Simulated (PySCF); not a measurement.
A calculated (LDA, PySCF 2.14, cc-pVDZ-X2C, the spin-free X2C one-electron Hamiltonian (Gaussian nucleus)) atom or ion has these occupied shells.

```tsv
shell	electrons	orbital energy (eV)	rms radius, mean of both spins (bohr)
1s α	1	-145149.8	0.0131
1s β	1	-145149.8	0.0131
2s α	1	-28163.9	0.0534
2s β	1	-28163.9	0.0534
2p α	3	-22841.5	0.0517
2p β	3	-22841.4	0.0517
3s α	1	-7334.0	0.137
3s β	1	-7333.7	0.137
3p α	3	-5880.3	0.144
3p β	3	-5880.0	0.144
3d α	5	-4678.8	0.133
3d β	5	-4678.5	0.133
4s α	1	-1980.0	0.292
4s β	1	-1979.7	0.292
4p α	3	-1503.2	0.318
4p β	3	-1503.0	0.318
4d α	5	-1051.7	0.333
4d β	5	-1051.5	0.333
4f α	7	-614.27	0.323
4f β	7	-613.94	0.323
5s α	1	-473.78	0.589
5s β	1	-472.85	0.589
5p α	3	-318.49	0.666
5p β	3	-317.36	0.666
5d α	5	-164.07	0.777
5d β	5	-162.80	0.777
6s α	1	-83.032	1.29
6s β	1	-81.967	1.29
6p α	3	-46.433	1.62
6p β	3	-45.569	1.62
5f α	7	-27.700	1.15
5f β	5	-26.449	1.15
7s α	1	-18.387	3.44
```

Q: Name the element and its charge.

A: Md²⁺ (mendelevium, charge +2), in [Rn] 5f12 7s1, one real determinant (an excited configuration).
